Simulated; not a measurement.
Ra III, configuration [Hg] 6p5.5 7p0.5 (fractional occupations, a model configuration).

Calculated with a radial shooting solver on a logarithmic mesh with Libxc functionals: scalar-relativistic Kohn-Sham, exchange-only PBE, spin-polarised, spherical densities, point nucleus; open shells are filled with parallel spins first (spin-orbit coupling, left out, can overturn this in heavy ions).

Energy parts (eV):
total: -679414.52
kinetic: 786297.73
electron-nucleus: -1708453.08
Hartree: 254453.39
exchange: -11712.56

Orbitals (lengths in bohr, moments of r in powers of bohr; r(max) is where P^2 peaks):
orbital,occ.,eigenvalue (eV),<r^4>,r(max),<r>
1s up,1,-104260.0,2.466e-07,0.008771,0.01455
1s down,1,-104259.9,2.466e-07,0.008771,0.01455
2s up,1,-19171.97,0.00003451,0.05162,0.06116
2s down,1,-19171.96,0.00003451,0.05162,0.06116
2p up,3,-16147.87,0.00003024,0.04364,0.05640
2p down,3,-16147.86,0.00003024,0.04364,0.05640
3s up,1,-4765.976,0.001224,0.1458,0.1578
3s down,1,-4765.965,0.001224,0.1458,0.1578
3p up,3,-3916.893,0.001420,0.1476,0.1611
3p down,3,-3916.881,0.001420,0.1476,0.1611
3d up,5,-3131.753,0.001092,0.1204,0.1463
3d down,5,-3131.741,0.001092,0.1204,0.1463
4s up,1,-1179.578,0.02547,0.3258,0.3438
4s down,1,-1179.559,0.02547,0.3258,0.3438
4p up,3,-901.9173,0.03486,0.3463,0.3687
4p down,3,-901.8975,0.03486,0.3463,0.3687
4d up,5,-606.0922,0.04483,0.3502,0.3843
4d down,5,-606.0701,0.04482,0.3502,0.3843
4f up,7,-286.3327,0.05762,0.3080,0.3877
4f down,7,-286.3088,0.05761,0.3080,0.3877
5s up,1,-256.3589,0.5043,0.6884,0.7313
5s down,1,-256.3066,0.5041,0.6884,0.7313
5p up,3,-173.4833,0.8446,0.7652,0.8256
5p down,3,-173.4314,0.8435,0.7652,0.8254
5d up,5,-83.0707,1.972,0.8812,0.9957
5d down,5,-82.9758,1.960,0.8811,0.9946
6s up,1,-48.7101,13.71,1.514,1.662
6s down,1,-48.2841,13.63,1.511,1.659
6p up,3,-29.9174,33.01,1.818,2.048
6p down,2.5,-29.4164,32.87,1.816,2.046
7s up,0,-13.6477,419.3,3.609,3.937
7s down,0,-13.0229,385.3,3.584,3.866
6d up,0,-12.6968,212.4,2.666,3.182
6d down,0,-12.1373,196.7,2.659,3.141
7p up,0.5,-9.7389,1041,4.561,4.946

The highest occupied level is 7p up at -9.739 eV. The configuration is held as typed, so some empty levels lie below it. Summed over all electrons, <r^2> = 68.61 bohr^2, which gives a Langevin (diamagnetic) susceptibility term of -54.3 x 10^-6 cm^3/mol. Spin moment in Bohr magnetons: 1. The density falls to 0.001 e/bohr^3 at r = 4.23 bohr.

Run time: the run behind this took 0.34 s (wall time) on one thread (processor not recorded).
